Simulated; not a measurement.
Consider the formal exchange of groups at a C–Si bond: `C[Si](F)(F)C#N` + `CC=O` → `CC(=O)C#N` + `C[SiH](F)F`.

Gas-phase electronic energies from the program, PBE0-D4/def2-TZVP geometries. CCSD(T)/CBS adds triple-zeta CCSD(T) − MP2 to the extrapolated MP2 energy (def2 sets, frozen cores). This one scheme is used for every species. Functionals use def2-TZVPP. HSE06 is defined as in plane-wave codes.

```
             level  ΔE (kJ/mol)
          HSE06-D4         52.6
      CAM-B3LYP-D4         56.4
CCSD(T)/def2-TZVPP         58.0
     HF/def2-QZVPP         64.5
```

Problem. What does CCSD(T)/CBS give? (Best estimate.)

Solution. The calculation gave: +59.4 kJ/mol. The listed levels differ from it by -6.8, -3.0, -1.4, 5.1 kJ/mol.

Largest T1 diagnostic among the species: 0.015.

From PBE to PBE0 (25 % exact exchange), in def2-TZVPP and without D4, ΔE moves by +4.7 kJ/mol. At CCSD(T), def2-SVP lies −13.9 kJ/mol from the extrapolated value and def2-TZVPP −1.4 kJ/mol.

CCSD(T)/CBS has its own doubt, a few kJ/mol and more with outer-core shells, so smaller differences from it don't rank the levels.

Wall times of runs on species here: PBE0-D4/def2-TZVP vibrational analysis (4 runs), 21 s to 2.1 min each. They ran on 2 to 4 threads of various AMD EPYC and Arm Neoverse processors, plus one NVIDIA H100 GPU for one of the runs. Shared hosts and GPUs; development build.
